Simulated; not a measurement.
I III, configuration [Kr] 4d8 5s2 5p3 4f2 (not the ground configuration).

Calculated with a radial shooting solver on a logarithmic mesh with Libxc functionals: Dirac Kohn-Sham, BP86, spin-unpolarised, spherical densities, point nucleus; open shells are shared between the two j in proportion to 2j + 1.

Energy parts (Ry):
total: -14227.77738
kinetic: 15082.65675
electron-nucleus: -34450.03797
Hartree: 5502.08488
exchange-correlation: -362.48104

Orbitals (lengths in bohr, moments of r in powers of bohr; r(max) is where P^2 peaks; r(90%) holds 90 % of the orbital's charge):
orbital,occ.,eigenvalue (Ry),<1/r>,r(90%),r(max),<r^4>,small-component weight
1s1/2,2,-2426.008,56.85,0.0490,0.01753,2.641e-06,3.81e-02
2s1/2,2,-377.2447,13.27,0.181,0.09924,0.0004489,8.15e-03
2p1/2,2,-354.1423,13.25,0.162,0.07612,0.0002866,8.18e-03
2p3/2,4,-332.1738,12.22,0.169,0.08092,0.0003440,7.76e-03
3s1/2,2,-78.37290,4.734,0.461,0.2857,0.01927,2.42e-03
3p1/2,2,-68.82612,4.645,0.457,0.2721,0.01837,2.36e-03
3p3/2,4,-64.68500,4.391,0.473,0.2828,0.02114,2.25e-03
3d3/2,4,-47.88094,4.246,0.450,0.2297,0.01718,2.13e-03
3d5/2,6,-47.00901,4.181,0.455,0.2328,0.01795,2.10e-03
4s1/2,2,-15.81389,1.920,1.06,0.6779,0.5405,7.04e-04
4p1/2,2,-12.45318,1.813,1.11,0.6947,0.6646,6.44e-04
4p3/2,4,-11.62420,1.732,1.15,0.7184,0.7629,6.09e-04
4d3/2,3.2,-6.18326,1.499,1.34,0.7625,1.385,4.76e-04
4d5/2,4.8,-6.04831,1.479,1.35,0.7705,1.450,4.67e-04
4f5/2,0.857143,-0.63698,0.6894,3.92,1.096,106.9,1.23e-04
4f7/2,1.14286,-0.63189,0.6819,3.96,1.108,111.2,1.21e-04
5s1/2,2,-3.02439,0.7377,2.57,1.611,18.79,1.47e-04
5p1/2,1,-2.17097,0.6449,2.94,1.788,32.06,1.15e-04
5p3/2,2,-2.05685,0.6189,3.04,1.853,36.88,1.08e-04

The highest occupied level is 4f7/2 at -8.597 eV. The density falls to 0.001 e/bohr^3 at r = 4.16 bohr.

Cost: the calculation behind this took 0.22 s (wall time) on one thread (processor not recorded).
